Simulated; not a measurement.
Relative stability

The two ends of one reaction step of CH8AlNSi, closed shell (PBE0-D4/def2-TZVP).

A:

```
12
angstrom
Al -1.2696 0.3559 -0.6810
Si 1.5471 -1.3459 0.4788
N -2.4025 -0.3216 -1.6581
H 0.2683 -1.2004 -0.3052
C -0.4375 1.7456 0.3833
H 2.0429 -2.7265 0.2734
H 2.5178 -0.3483 -0.0307
H 1.2444 -1.0940 1.9076
H -2.6777 -1.1498 -2.1508
H -1.0449 2.6526 0.3408
H 0.5610 1.9877 0.0122
H -0.3492 1.4447 1.4298
```

B:

```
12
angstrom
Al -0.2878 0.0529 -0.1618
Si 1.6579 -1.2661 0.5479
N -1.4442 -0.7703 -1.2209
H -1.3498 -1.7216 -1.5384
C -0.6110 1.9033 0.3682
H 1.6445 -2.6540 -0.0010
H 2.9427 -0.6417 0.1131
H 1.7361 -1.3896 2.0340
H -2.2872 -0.3630 -1.5937
H -1.5285 2.3079 -0.0672
H 0.2176 2.5505 0.0634
H -0.6905 1.9918 1.4565
```

Program: an electronic-structure code. Basis: def2-TZVPP. Cores are frozen in the correlated methods. B3LYP uses VWN-RPA correlation.

Q: Which structure is lower at CCSD(T), and by how much? (An estimate is asked for; the value comes from the calculation.)

A: By the calculation: B, by 258.7 kJ/mol (electronic energy, against the other). By their contacts, A is a complex of CH₄AlN ([CH3][Al][NH]) + SiH₄ and B is CH₈AlNSi ([CH3][Al]([NH2])[SiH3]).

All methods give the same order:

| method | E(B) − E(A) (kJ/mol) |
| --- | --- |
| SPW92 | -263.7 |
| PBE-D4 | -251.1 |
| BLYP-D4 | -229.2 |
| r2SCAN-D4 | -260.4 |
| B97M-V | -264.5 |
| PBE0-D4 | -274.0 |
| B3LYP-D4 | -250.9 |
| r2SCAN0-D4 | -276.4 |
| BHLYP-D4 | -274.1 |
| CAM-B3LYP-D4 | -263.8 |
| wB97X-V | -274.9 |
| wB97M-V | -261.0 |
| B2PLYP | -250.5 |
| PBE-QIDH | -275.9 |
| RPA on PBE | -249.0 |
| HF | -291.9 |
| MP2 | -249.5 |
| CCSD | -268.2 |
| CCSD(T) | -258.7 |

T1 diagnostic: at most 0.019.

Labels in which every atom is bracketed show which atoms are joined, not bond orders.

For scale, one of the runs: CCSD(T)/def2-TZVPP, 258 basis functions, launched by `dft run in.yaml --threads 4 --pin off --events-out ev --progress --plain --max-ram 9574MiB`. Time: 2.2 min of wall clock on 4 CPU threads of an Intel Xeon; the host was shared. Peak host memory: 5.5 GiB.
